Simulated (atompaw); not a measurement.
**Pseudopotential generation for antimony (Sb): PAW (atompaw), LDA (PW92), scalar-relativistic.**

Input for atompaw 4.2.0.5:

```
Sb 51
LDA-PW scalarrelativistic loggrid 1500 logderivrange -3 5 201
5 5 4 0 0 0
5 1 3
0 0 0
c
c
c
c
v
c
c
c
v
c
c
2
2.35 2.05 2.35 1.35
y
1
n
y
3.15
n
y
0.1
n
custom polynom2 7 10 vanderbiltortho sinc
3 0.5 troulliermartins
2.00
2.35
2.05
2.35
2.35
PWSCFOUT
UPFDX 0.0125d0 UPFXMIN -7.d0 UPFZMESH 51.d0
END
```

Command:

```bash
atompaw < Sb.input > Sb.log
```

Resulting log (summary file):

```
[... start of the log left out ...]
 Total energy
   Total                    :   -12951.93531462086139
   Valence                  :     -336.26577972037506

 PAW parameters:
       lmax =            2
         rc =    2.3700343467884282
        irc =         1096
   rc_shape =    2.0616884106424078
    rc_vloc =    2.3700343467884282
    rc_core =    1.3571366042975688
   Vloc: Norm-conserving Troullier-Martins with l= 3;e=   5.0000E-01
   Projector type: improved polynomial pseudization + Vanderbilt ortho.
   Sinc^2 compensation charge shape zeroed at   2.0617E+00

 Number of basis functions     5
 No.   n  nodes  l      Energy         Cp coeff         Occ
  1    5    4    0   -0.9617525E+00  0.1785542E+02  0.2000000E+01
  2  999    5    0    0.1000000E+01  0.2812784E-01  0.0000000E+00
  3    5    3    1   -0.3669534E+00  0.4437778E+02  0.3000000E+01
  4  999    4    1    0.3150000E+01  0.5457282E+00  0.0000000E+00
  5  999    2    2    0.1000000E+00  0.2532225E+01  0.0000000E+00

 Eigenvalues of overlap operator (in the basis of projectors):
    1       -3.62163335E-03
    2        1.04433396E-01
    3        2.12427040E+01
    4        1.30307541E+02
    5        1.31355383E+02

The overlap operator has at least one negative eigenvalue!
It might be not positive definite...
Program is stopping.
This probably means that your projectors are too similar
or that your PAW basis is incomplete.
Advice: try to change your input parameters (f.i. : reference energies).
```

The run stopped because the overlap operator built from these waves and projectors is not positive definite.

The run took about 4.8 s on one core of a shared server CPU.
